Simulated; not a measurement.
The numbers below are computed, except where a source is named.
All-electron atom: Dy II in [Xe] 4f10 6s0.5 5f0.5 (fractional occupations, a model configuration). Code: a radial shooting solver on a logarithmic mesh with Libxc functionals. Model: Dirac Kohn-Sham, PBE, spin-unpolarised, spherical densities, point nucleus; open shells fill j = l - 1/2 first.

Spin-orbit splittings of the eigenvalues, e(l+1/2) - e(l-1/2), with zeta = 2 splitting/(2l+1) and mean radii in bohr:

shell  occ.  splitting (eV)  zeta (eV)  <r> j=l-1/2  <r> j=l+1/2
2p        6           800.3      533.5      0.07438      0.08143
3p        6           166.2      110.8       0.2238       0.2371
3d       10           36.29      14.52       0.2096       0.2138
4p        6           37.12      24.75       0.5405       0.5711
4d       10           6.718      2.687       0.6038       0.6147
4f       10          0.8768     0.2505       0.8633       0.8827
5p        6           4.698      3.132        1.469        1.573
5f      0.5        0.001213  0.0003465        10.16        10.17

The calculation behind this needed 0.25 s of wall time on one thread (processor not recorded).
